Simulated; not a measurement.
Molecular dynamics of C$_{2}$H$_{9}$ClSi

Input:

```yaml
crystal:
  periodic: [false, false, false]
  atoms:
    - { symbol: Si, position_ang: [-0.1326, -0.7993, 0.0956] }
    - { symbol: C, position_ang: [0.4656, 0.8689, 1.3636] }
    - { symbol: H, position_ang: [-1.0189, -1.8048, 0.6592] }
    - { symbol: H, position_ang: [1.1934, -1.4019, 0.4216] }
    - { symbol: C, position_ang: [0.0751, -0.3909, -1.7445] }
    - { symbol: H, position_ang: [-0.8243, 0.8447, 0.8477] }
    - { symbol: Cl, position_ang: [-2.2949, 0.4388, -0.0194] }
    - { symbol: H, position_ang: [0.7242, 0.2515, 2.2107] }
    - { symbol: H, position_ang: [1.3354, 1.0979, 0.7665] }
    - { symbol: H, position_ang: [0.1399, 1.8287, 1.7807] }
    - { symbol: H, position_ang: [0.1759, 0.6761, -1.9172] }
    - { symbol: H, position_ang: [-0.788, -0.7245, -2.3088] }
    - { symbol: H, position_ang: [0.9491, -0.8851, -2.1556] }
magnetization:
  spin_polarized: true
basis:
  gaussian: { orbitals: STO-3G }
hamiltonian:
  xc: b3lyp
  dispersion: d4
md:
  timestep: 0.5
  n_steps: 150
  ensemble: nve
  temperature: 300.0
  initial_velocities: maxwell_boltzmann
  seed: 814973
```

Command:

```bash
$ dft run input.yaml --threads 1 --pin off --max-ram 2048MiB --backend cpu --events-out ev --progress --plain --runs-dir out
```

It starts from a rough guess of a transition structure, not a stationary point.

Output, in part (step lines, the closing report, with atoms numbered from 0):

```
md step     0: t =     0.00 fs  T =   300.0 K  F+E_penalty+E_count = -22365.94784359 eV  E_kin = 0.426558 eV  conserved = -22365.52128559 eV  (23 SCF iters)
[... lines left out ...]
Total energy: -22367.75658384 eV, -821.9998930463 hartree
Atom 0 at     0.604158    -1.030006     0.132107 Å, force     1.198224     0.734615     1.242803 eV/Å
Atom 1 at     0.937579     0.456945     1.403632 Å, force     0.360854    -0.761611    -0.539369 eV/Å
Atom 2 at    -0.361220    -1.978195     0.649391 Å, force     0.022933     0.120495     0.096609 eV/Å
Atom 3 at     1.886534    -1.763695    -0.047375 Å, force    -0.842380     0.447866     0.216422 eV/Å
Atom 4 at     0.042983    -0.491699    -1.572778 Å, force    -0.418383    -0.099469    -0.969335 eV/Å
Atom 5 at    -4.235964     0.495412    -0.771886 Å, force     2.871434     0.825645     1.581193 eV/Å
Atom 6 at    -2.976708     0.858946    -0.076953 Å, force    -2.844300    -0.829631    -1.561869 eV/Å
Atom 7 at     0.671782     0.139227     2.502444 Å, force     0.788886     0.907910    -2.350142 eV/Å
Atom 8 at     2.067633     0.712746     1.264730 Å, force    -2.240759    -0.284653     0.815480 eV/Å
Atom 9 at     0.322886     1.360775     1.076165 Å, force     0.803725    -1.122644     0.757632 eV/Å
Atom 10 at    -0.187718     0.599594    -1.728590 Å, force     0.295628    -1.133456     0.267104 eV/Å
Atom 11 at    -0.855124    -1.090957    -1.833187 Å, force     0.094158     0.608552     0.163462 eV/Å
Atom 12 at     0.787286    -0.830518    -2.323187 Å, force    -0.090020     0.586381     0.280011 eV/Å
Dipole moment:    -0.348612    -0.052577    -0.185899 e Å
```

The steps, from the saved trajectory:

```
time (fs)  T (K)  potential energy less start (eV)  conserved less start (meV/atom)
        0    300                             0.000                             0.00
      2.5    193                             0.156                             0.28
        5    232                             0.099                             0.15
      7.5    166                             0.194                             0.26
       10    240                             0.085                             0.04
     12.5    193                             0.156                             0.28
       15    289                             0.018                             0.18
     17.5    342                            -0.057                             0.21
       20    514                            -0.303                             0.08
     22.5    588                            -0.408                             0.13
       25    569                            -0.379                             0.32
     27.5    852                            -0.786                            -0.12
       30    768                            -0.662                             0.26
     32.5    949                            -0.923                            -0.03
       35    942                            -0.908                             0.41
     37.5   1275                            -1.389                            -0.22
       40   1223                            -1.310                             0.24
     42.5   1507                            -1.715                             0.04
       45   1577                            -1.815                             0.13
     47.5   1642                            -1.908                            -0.05
       50   1574                            -1.810                             0.13
     52.5   1646                            -1.911                             0.13
       55   1820                            -2.160                             0.09
     57.5   1868                            -2.229                             0.08
       60   1788                            -2.115                             0.08
     62.5   1712                            -2.007                             0.09
       65   1663                            -1.935                             0.24
     67.5   1822                            -2.166                            -0.13
       70   1649                            -1.913                             0.32
     72.5   1768                            -2.089                            -0.07
       75   1575                            -1.809                             0.36
```

All steps were run. The conserved energy stayed within 0.43 meV per atom of its start (net change 0.36 meV per atom), so the integration is sound. The kinetic energy rose, since the run started high on the potential surface and went downhill. It ends in pieces (C2H8Si + ClH), so much of that is their flight and rotation, not heat. A run of 0.075 ps of so small a system gives no equilibrium averages. The orbitals were unrestricted but ended closed-shell. Limits of this set-up: minimal basis.

The planned step would form Si1–Cl7, C2–H6 and break Si1–C2, H6–Cl7. These pairs go: Si1–Cl7 2.49 → 4.05 Å, C2–H6 1.39 → 5.61 Å, Si1–C2 2.18 → 1.98 Å, H6–Cl7 1.75 → 1.48 Å. In the last frame they stand as before the step (other bonds may differ from the relaxed reactants and products). It ends as C2H8Si + ClH. Pairs count as bonded within 1.25 times the sum of covalent radii (0.12 Å more for H–H).

Last frame:

```xyz
13
Properties=species:S:1:pos:R:3
Si 0.604 -1.030 0.132
C 0.938 0.457 1.404
H -0.361 -1.978 0.649
H 1.887 -1.764 -0.047
C 0.043 -0.492 -1.573
H -4.236 0.495 -0.772
Cl -2.977 0.859 -0.077
H 0.672 0.139 2.502
H 2.068 0.713 1.265
H 0.323 1.361 1.076
H -0.188 0.600 -1.729
H -0.855 -1.091 -1.833
H 0.787 -0.831 -2.323
```

The run took 9.2 min on 1 thread of Arm Neoverse V1 (shared host), peak memory 0.14 GiB.
